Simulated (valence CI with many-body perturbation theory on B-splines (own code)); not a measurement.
**Questions on Sg²⁺**

Level of theory: valence CI with perturbative core correlation (CI+MBPT): four valence electrons over a frozen Dirac-Fock core [Rn] 5f14, radial functions for each j: 7 s, 7 p, 8 d, 6 f, 4 g, 1 h, with the one-electron correlation potential Σ1, the two-electron term Σ2, the three-electron term Σ3, Breit, model QED; selected CI, second order for the rest, scaled by the run's own slope (own B-spline code, finite nucleus).

No measured levels were compared; by estimate terms of the open shell hold to 2 to 4 % of their energy, and close levels can change places; different configurations can be misplaced against each other by 1,000 to 8,000 cm⁻¹. Only levels of the ground parity were solved; by the run's estimate the other parity begins above the list, which can be wrong where configurations are misplaced.

Names give the largest LS component (configuration and term), which can be under half, so a name can repeat, a term be missing and a line seem to break the LS rules; names also repeat where a configuration has a term twice.

Rates and lifetimes use the calculated energies. Strong lines usually hold to 10 to 20 %, long lifetimes can be off by a factor of two.

What is the ground level?

6d3 7s 5F_1, composition 77 % 6d3 7s 5F + 16 % 6d3 7s 3D + 2 % 6d3 7s 3P, g = 0.156.

What are the static dipole polarisabilities of the lowest levels?

6d3 7s 5F_1 24.5 (tensor 0.23); 6d3 7s 5F_2 24.8 (tensor -0.32); 6d4 3P_0 23.4; 6d2 7s2 3F_2 25.4 (tensor 0.83) bohr³, of which the core gives 3.04.

What is the ionisation energy?

25.566 eV; NIST lists 25.8 ± 0.5 eV (semi-empirical).

How well does LS coupling describe the low levels?

Among the lowest 20 levels the leading LS term, summed over configurations, holds 56 % on average. For single configurations the figures are 45 % in LS and 53 % in jj coupling. Terms mix most in the J = 2 level at 20731 cm⁻¹, where the leading one holds 31 %.

Cost: the calculation behind this needed 2.4 min (wall time) on one thread of Arm Neoverse V1. The host was shared, so the time is rough.
